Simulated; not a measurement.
Start from `IC1C=C1` and change one atom or group to get `OC1C=C1`.

PBE0-D4/def2-TZVP geometries, multiplicity 1. Each molecule was computed in one conformer, which needn't be the lowest.

Elements past krypton have def2 core potentials.

```csv
property,`IC1C=C1`
HOMO–LUMO gap (ωB97M-V/def2-TZVPP) / eV,10.48
size of the dipole moment (B3LYP/def2-TZVPP) / D,2.98
size of the dipole moment (ωB97M-V/def2-TZVPP) / D,2.98
LUMO energy (PBE/def2-TZVPP) / eV,-1.78
"ideal-gas entropy at 298 K and 1 bar (rigid rotor, harmonic PBE0-D4/def2-TZVP) / J/(mol·K)",301
LUMO energy (B3LYP/def2-TZVPP) / eV,-0.94
```

(1) Give the same properties after the change, and the shifts. (Best estimate.)

Results:

(1) Computed: 
| property | `OC1C=C1` | shift |
| --- | --- | --- |
| HOMO–LUMO gap (ωB97M-V/def2-TZVPP) / eV | 11.93 | 1.45 |
| size of the dipole moment (B3LYP/def2-TZVPP) / D | 1.49 | -1.49 |
| size of the dipole moment (ωB97M-V/def2-TZVPP) / D | 1.50 | -1.48 |
| LUMO energy (PBE/def2-TZVPP) / eV | -1.06 | 0.72 |
| ideal-gas entropy at 298 K and 1 bar (rigid rotor, harmonic PBE0-D4/def2-TZVP) / J/(mol·K) | 277 | -24 |
| LUMO energy (B3LYP/def2-TZVPP) / eV | -0.24 | 0.70 |

With PBE0 the HOMO falls by 0.46 eV and the LUMO rises by 0.73 eV, so the gap widens by about 1.19 eV. PBE moves the HOMO by -0.06 eV and ωB97M-V by -0.67 eV. The zero-point energy changes by 37.6 kJ/mol with +3 modes. Dipoles are sizes alone; their direction can turn.

B3LYP here is the variant with VWN-RPA as its local correlation; programs differ in this.

Spin–orbit coupling is left out; it splits and shifts lone-pair levels of the heavy atoms by tenths of an eV.

Positive LUMOs are unbound, so they and the gaps depend on the basis.

Wall times of runs on species here (7 to 8 atoms): PBE0-D4/def2-TZVPP single point (2 runs), 2.2 to 3 s each; B97M-V/def2-TZVPP single point (2 runs), 6 to 9.5 s each; wB97M-V/def2-TZVPP single point (2 runs), 7 to 12 s each; PBE0-D4/def2-TZVP relaxation (2 runs), 23 to 25 s each; PBE0-D4/def2-TZVP vibrational analysis (2 runs), 1.7 to 1.9 min each. They ran on 2 threads of Arm Neoverse V1 or Intel Xeon Platinum 8375C. The hosts were shared, so the times are rough. The program was a development build.
